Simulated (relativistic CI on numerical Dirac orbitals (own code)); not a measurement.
# Energy levels of Pa V

Method of calculation: Dirac-Coulomb-Breit CI, KLI orbitals optimised for each configuration, model QED (radiative potential, 1s self-energy scaled to tabulated hydrogen-like ionisation energies), valence Slater integrals scaled by 0.85 (own radial code, finite nucleus).

Configuration list (outside the closed core [Rn]): 5f.

The lowest level is 5f 2F°_5/2, with 100 % of that term; Hund's rules for 5f give 2F° with J = 5/2, in agreement.

```tsv
No.	Configuration	Term	J	E (cm⁻¹)	%	Lifetime (s)	jj configuration (%)
1	5f	2F°	5/2	0.0	100		5f5/2 (100)
2	5f	2F°	7/2	5500.9	100	5.20e-01	5f7/2 (100)
```

Energies count from the lowest computed level; ° marks odd parity; lifetimes are radiative, by E1, M1, E2, M2 decay to levels of this space only. Filled j subshells are mostly left out of the jj labels.

The mean weight of the leading LS term, summed over parents, in these 2 levels is 100 %, and that of the leading jj configuration (from the same eigenvectors) 100 %.

One configuration and one scale for all Slater integrals: terms of lower spin can come out thousands of cm⁻¹ low, and their order can be wrong.

The calculation behind this took 0.17 s (wall time) on one thread (processor not recorded).
